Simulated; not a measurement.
## A basis-limit estimate, worked out

An elementary step of C2H8AlCl, singlet (C₂H₇Al ([CH3][CH2][AlH2]) + HCl → AlH₂Cl ([AlH2][Cl]) + C₂H₆ (CC); bonds formed: C2–H6; dative contacts that become bonds: Al1–Cl7; bonds broken: Al1–C2, H6–Cl7). “Start” is the structure reached by relaxing down from the saddle towards the reactants; PBE0-D4/def2-TZVP structures. The saddle:

```csv
atom,x (Å),y (Å),z (Å)
Al1,-0.9847,1.0896,0.6782
C2,-0.0628,-0.0368,-0.7346
C3,0.4473,-1.4152,-0.3186
H4,-1.5575,0.2600,1.8996
H5,-1.5771,2.4709,0.1807
H6,0.9761,0.9520,0.3045
Cl7,1.3650,1.7219,1.3809
H8,-0.9784,-0.1483,-1.3414
H9,0.6256,0.4431,-1.4438
H10,0.6529,-2.0576,-1.1794
H11,-0.2793,-1.9319,0.3132
H12,1.3731,-1.3474,0.2610
```

Basis: def2-TZVPP and def2-QZVPP; cores frozen in the correlated methods.

Energies in eV:

| quantity | saddle | start |
| --- | --- | --- |
| Hartree–Fock, triple zeta (X = 3) | -21274.55496 | -21275.17281 |
| Hartree–Fock, quadruple zeta (X = 4) | -21275.20878 | -21275.82752 |
| MP2 correlation, X = 3 | -18.22323 | -17.84778 |
| MP2 correlation, X = 4 | -19.55550 | -19.16892 |
| CCSD(T) correlation, X = 3 | -20.55771 | -20.24076 |

Problem. Work out the barrier at the basis limit: extrapolate Hartree–Fock as E(X) = E∞ + A exp(−7.88 √X) and the MP2 correlation as E(X) = E∞ + B X^−2.97 (the exponents that Neese and Valeev fitted for def2-TZVPP and QZVPP), then add CCSD(T) − MP2 in triple zeta.

Solution. Each step is linear, so take the differences first (saddle − start): Hartree–Fock 0.61785 (X = 3) and 0.61874 (X = 4); MP2 correlation -0.37545 and -0.38658; CCSD(T) correlation -0.31695.
Two points give E∞ = E(4) + w [E(4) − E(3)], with w = 1/(exp(7.88 (2 − √3)) − 1) = 0.1377 for Hartree–Fock and w = 1/((4/3)^2.97 − 1) = 0.7407 for the correlation.
Hartree–Fock: 0.61874 + 0.1377 × 0.00089 = 0.6189 eV.
MP2 correlation: -0.38658 + 0.7407 × (-0.01113) = -0.3948 eV.
CCSD(T) − MP2: -0.31695 − (-0.37545) = 0.0585 eV.
Sum: 0.6189 + (-0.3948) + 0.0585 = 0.2826 eV, or 6.52 kcal/mol. Plain CCSD(T) in triple zeta gives 0.3009 eV, so the larger basis shifts the result by -0.0183 eV.

No T1 diagnostic of these runs exceeds 0.010.

Hydrogen chloride, the by-product of chloride precursors, can attack films and sites by steps of this kind.

Labels in which every atom is bracketed show which atoms are joined, not bond orders.

For scale, one of the runs: CCSD(T)/def2-TZVPP, 258 basis functions, launched by `dft run in.yaml --threads 4 --pin off --events-out ev --progress --plain --max-ram 9574MiB`. Time: 2.1 min of wall clock on 4 CPU threads of an Arm Neoverse V1; the host was shared. Peak host memory: 5.6 GiB.
